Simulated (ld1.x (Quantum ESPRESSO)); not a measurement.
Logarithmic derivatives: protactinium, TM

```json
{"Element": "protactinium (Pa)", "Generator": "ld1.x (Quantum ESPRESSO) 7.5", "Type": "norm-conserving Troullier–Martins (Kleinman–Bylander form)", "Functional": "PBE", "Relativity": "scalar-relativistic", "Frozen core": "[Xe] 4f14 5d10 6s2", "Valence charge": "11", "Reference configuration": "5f3 6p6 6d0 7s2 7p0", "Partial waves": "7s (bound): rc 2.80 bohr; 6p (bound): rc 1.85 bohr; 5f (bound): rc 1.40 bohr; 6d (bound, empty): rc 3.75 bohr", "Local potential": "the d channel", "Core correction": "none"}
```

The phase is arctan(r·u′/u) with u = r·R(r), unwrapped; energies in Ry, scanned from -4 to 5 Ry. A pole is an energy at which the radial function vanishes at the test radius. The pseudo phase is shifted by a multiple of π to meet the all-electron one at the reference energy, and phase errors are pseudo minus all-electron; the curves can meet again beyond the range given. Levels narrower than the energy grid can be missing from the lists of poles. n/a: not evaluated, since a narrow level or a reset projector energy made the automatic matching unsafe.

```json
{"channel": "s", "radius (bohr)": "4.04", "reference energy (Ry)": "-0.28", "poles, all-electron": "0.63, 4.65", "poles, pseudo": "-0.54, 0.71, 4.02", "unbroken range about the reference energy with phases within 0.05 rad": "n/a", "phase error 1 Ry above the reference energy (rad)": "n/a"}
{"channel": "p", "radius (bohr)": "4.04", "reference energy (Ry)": "-1.52", "poles, all-electron": "-1.49, 1.60", "poles, pseudo": "-1.49, 1.48, 4.75", "unbroken range about the reference energy with phases within 0.05 rad": "below 0.1", "phase error 1 Ry above the reference energy (rad)": "-0.003"}
{"channel": "d", "radius (bohr)": "4.04", "reference energy (Ry)": "-0.13", "poles, all-electron": "0.24, 3.21", "poles, pseudo": "0.23, 3.03", "unbroken range about the reference energy with phases within 0.05 rad": "below 1.2", "phase error 1 Ry above the reference energy (rad)": "-0.010"}
{"channel": "f", "radius (bohr)": "4.04", "reference energy (Ry)": "-0.02", "poles, all-electron": "0.03, 2.15", "poles, pseudo": "0.03, 2.29", "unbroken range about the reference energy with phases within 0.05 rad": "below 0.8", "phase error 1 Ry above the reference energy (rad)": "+0.132"}
```

Note: ghost state, extra bound levels that the all-electron valence spectrum of the same l lacks: s at -7.6 eV. A true bound ghost makes a file unfit for plane-wave use.

Phases in the s channel:

```tsv
E (Ry)	all-electron	pseudo
-4.00	1.437	1.437
-3.76	1.431	1.432
-3.52	1.424	1.426
-3.28	1.409	1.420
-3.04	-1.722	1.413
-2.80	-1.734	1.404
-2.56	-1.744	1.394
-2.32	-1.756	1.382
-2.08	-1.771	1.367
-1.84	-1.789	1.348
-1.60	-1.814	1.322
-1.36	-1.848	1.286
-1.12	-1.900	1.229
-0.88	-1.992	1.125
-0.64	-2.195	0.841
-0.40	-2.861	-2.835
-0.16	-4.051	-4.043
0.08	-4.464	-4.448
0.32	-4.614	-4.597
0.56	-4.695	-4.677
0.80	-4.751	-4.730
1.04	-4.798	-4.774
1.28	-4.846	-4.815
1.52	-4.904	-4.861
1.76	-4.989	-4.921
2.00	-5.145	-5.019
2.24	-5.550	-5.231
2.48	-6.647	-5.962
2.72	-7.337	-7.171
2.96	-7.562	-7.544
3.20	-7.665	-7.680
3.44	-7.724	-7.752
3.68	-7.764	-7.801
3.92	-7.793	-7.839
4.16	-7.816	-7.874
4.40	-7.836	-7.911
4.64	-7.853	-7.960
4.88	-7.869	-8.041
```

The run behind this took 4.2 s (wall time) on one thread (processor not recorded).
